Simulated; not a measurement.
`[CH3][GeH2][SiH2]N` and `N[SiH2][GeH3]` differ in one atom or group.

PBE0-D4/def2-TZVP geometries, multiplicity 1. Each molecule was computed in one conformer, which needn't be the lowest.

Scalar relativity is left out up to krypton.

```tsv
property	`[CH3][GeH2][SiH2]N`
HOMO energy (PBE0/def2-TZVPP) / eV	-6.81
LUMO energy (PBE/def2-TZVPP) / eV	-0.81
LUMO energy (B3LYP/def2-TZVPP) / eV	-0.25
HOMO energy (PBE/def2-TZVPP) / eV	-5.61
HOMO–LUMO gap (PBE0/def2-TZVPP) / eV	6.80
HOMO–LUMO gap (B3LYP/def2-TZVPP) / eV	6.37
```

Question: What does the change do to each property? (Estimate.)

Answer: The calculation gave: 
| property | `N[SiH2][GeH3]` | shift |
| --- | --- | --- |
| HOMO energy (PBE0/def2-TZVPP) / eV | -7.34 | -0.53 |
| LUMO energy (PBE/def2-TZVPP) / eV | -0.84 | -0.03 |
| LUMO energy (B3LYP/def2-TZVPP) / eV | -0.25 | 0.00 |
| HOMO energy (PBE/def2-TZVPP) / eV | -6.01 | -0.40 |
| HOMO–LUMO gap (PBE0/def2-TZVPP) / eV | 7.32 | 0.52 |
| HOMO–LUMO gap (B3LYP/def2-TZVPP) / eV | 6.88 | 0.51 |

The zero-point energy changes by -76.7 kJ/mol with -9 modes.

Positive LUMOs are unbound, so they and the gaps depend on the basis.

B3LYP here is the variant with VWN-RPA as its local correlation; programs differ in this.

Wall-clock times of runs on species here (10 to 13 atoms): PBE0-D4/def2-TZVPP single point (2 runs), 3.8 to 4 s each; PBE0-D4/def2-TZVP relaxation (2 runs), 36 to 37 s each; PBE0-D4/def2-TZVP vibrational analysis (2 runs), 2.5 to 3.4 min each. They ran on 2 to 4 threads of Arm Neoverse V1 or Intel Xeon Platinum 8259CL. The hosts were shared with other jobs. The program was a development build.
